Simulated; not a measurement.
C6H18ClN3Ti (`C[N](C)[Ti]([Cl])([N](C)C)[N](C)C`). Total charge 0; spin multiplicity 1. Geometry: relaxed with PBE0-D4/def2-TZVP. It is one conformer, not always the lowest.

```xyz
29

C     0.002    1.524    2.438
N     0.163    1.420    1.005
C     0.940    2.491    0.444
Ti   -0.736   -0.016    0.196
Cl   -2.929   -0.065    0.781
N    -0.520    0.165   -1.660
C     0.193   -0.637   -2.616
C    -1.245    1.260   -2.265
N     0.151   -1.590    0.709
C    -0.476   -2.822    0.285
C     1.321   -1.799    1.517
H    -0.502    2.458    2.720
H     0.973    1.492    2.953
H    -0.606    0.698    2.824
H     1.029    2.371   -0.636
H     0.483    3.470    0.649
H     1.954    2.510    0.869
H     0.718   -1.450   -2.114
H    -0.487   -1.072   -3.364
H     0.936   -0.038   -3.162
H    -1.785    1.838   -1.507
H    -1.988    0.899   -2.989
H    -0.567    1.949   -2.789
H     0.207   -3.428   -0.327
H    -0.791   -3.430    1.144
H    -1.369   -2.619   -0.315
H     1.753   -0.844    1.816
H     2.089   -2.362    0.966
H     1.086   -2.374    2.425
```

Question: What is the dipole moment at B3LYP/def2-TZVPP? (An estimate is asked.)

Answer: the program gave: 3.38 D, with components (3.26, 0.07, -0.87) D in this frame, pointing from negative to positive charge.

Question: And with PBE, r2SCAN, ωB97M-V? (Best estimate.)

Answer: the program gave: PBE 3.39 D, r2SCAN 3.46 D, ωB97M-V 3.31 D.

Question: Give the Mulliken charges with B3LYP, r2SCAN, ωB97M-V in def2-TZVPP. (An estimate is asked.)

Answer: The calculation gave: 
```csv
atom,B3LYP,r2SCAN,ωB97M-V
C1,-0.16,-0.04,-0.24
N2,-0.24,-0.24,-0.23
C3,-0.19,-0.06,-0.25
Ti4,0.52,0.46,0.36
Cl5,-0.33,-0.34,-0.26
N6,-0.24,-0.24,-0.23
C7,-0.19,-0.06,-0.25
C8,-0.16,-0.04,-0.24
N9,-0.24,-0.24,-0.23
C10,-0.16,-0.04,-0.24
C11,-0.19,-0.06,-0.25
H12,0.09,0.05,0.12
H13,0.08,0.04,0.12
H14,0.09,0.06,0.11
H15,0.08,0.05,0.10
H16,0.09,0.05,0.12
H17,0.09,0.04,0.11
H18,0.08,0.05,0.10
H19,0.09,0.05,0.12
H20,0.09,0.04,0.11
H21,0.09,0.06,0.11
H22,0.09,0.05,0.12
H23,0.08,0.04,0.12
H24,0.08,0.04,0.12
H25,0.09,0.05,0.12
H26,0.09,0.06,0.11
H27,0.08,0.05,0.10
H28,0.09,0.04,0.11
H29,0.09,0.05,0.12
```

B3LYP here is the variant with VWN-RPA as its local correlation; programs differ in this.

Wall times of runs on this molecule (29 atoms): PBE0-D4/def2-TZVPP single point, 3.5 s; B97M-V/def2-TZVPP single point, 7 s; wB97M-V/def2-TZVPP single point, 8 s; PBE0-D4/def2-TZVP relaxation, 22 s. They ran on one NVIDIA H100 GPU, with 11 threads of AMD EPYC 7R13. The hosts were shared, so the times are rough. The program was a development build.
